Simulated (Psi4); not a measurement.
H$_{2}$Al$_{2}$Br$_{4}$O$_{2}$, singlet, geometry from GFN2-xTB (such geometries of metal compounds can be far from the true shape).

Psi4 was given this input:
```
memory 2 GB

molecule mol {
0 1
  Al    1.387010    0.112336   -0.009466
  Al   -1.387010   -0.112336    0.009466
  O    -0.098476    1.214912   -0.011604
  H    -0.176184    2.173599   -0.020761
  Br    2.468729    0.218773    1.954313
  Br    2.445030    0.179198   -1.987849
  O     0.098476   -1.214912    0.011604
  H     0.176184   -2.173599    0.020761
  Br   -2.445030   -0.179198    1.987849
  Br   -2.468729   -0.218773   -1.954313
}

set basis sto-3g
set reference rks

energy('blyp')
print_variables()
```

Problem. What does this run give for the total energy, dipole moment, number of basis functions, nuclear repulsion energy?

Solution. 
The total energy is -10812.468731 Ha, the dipole moment is 0.00 D and the number of basis functions is 102. The nuclear repulsion energy is 2024.7110 Eh.
